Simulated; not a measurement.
The numbers below are computed, except where a source is named.
The thorium anion Th- inside a hard spherical wall (all orbitals vanish at R), configuration held at [Rn] 6d3 7s2 and not refilled when levels cross. Level of theory: scalar-relativistic Kohn-Sham, LDA (Slater exchange, Perdew-Wang correlation), spin-polarised, spherical densities, finite nucleus; open shells are filled with parallel spins first (spin-orbit coupling, left out, can overturn this in heavy ions); Fermi nuclear charge, rms radius 5.7848 fm (a radial shooting solver on a logarithmic mesh with Libxc functionals). Eigenvalues in eV for spin up, with the zero of energy where the potential of the charges vanishes at infinity; a dash marks a level that is unbound or too diffuse for the functional's potential to be trusted. A positive occupied level is held by the wall or, in an anion where self-interaction has pushed it up, behind a barrier. The pressure on the wall is -dE/dV.

\begin{tabular}{lrrrrrrrrr}
R (bohr) & E (hartree) & kinetic (hartree) & e(6s) & e(6p) & e(7s) & e(6d) & e(7p, empty) & e(7d, empty) & pressure (GPa) \\ \hline
12 & -26420.2095 & 30752.016 & -40.295 & -17.902 & -0.110 & 1.640 & 2.471 & 4.903 & 0.0396 \\
8 & -26420.1565 & 30752.275 & -38.541 & -16.211 & 1.251 & 3.101 & 4.763 & 10.429 & 1.53 \\
7 & -26420.0916 & 30752.553 & -37.262 & -15.003 & 2.413 & 4.200 & 6.602 & 14.114 & 4.58 \\
5 & -26419.5298 & 30754.714 & -31.601 & -9.820 & 9.678 & 9.794 & 17.631 & 32.542 & 62.1 \\
4 & -26418.2230 & 30759.736 & -24.701 & -3.395 & 22.884 & 18.163 & 36.188 & 58.845 & 345 \\
2 & -26374.7820 & 30903.186 & 62.521 & 102.74 & 275.22 & 162.42 & 330.22 & 400.03 & 55800 \\
\end{tabular}

Cost: 6 timed runs behind this took 0.3 to 0.36 s of wall time each (median 0.31 s), on one thread (processor not recorded).
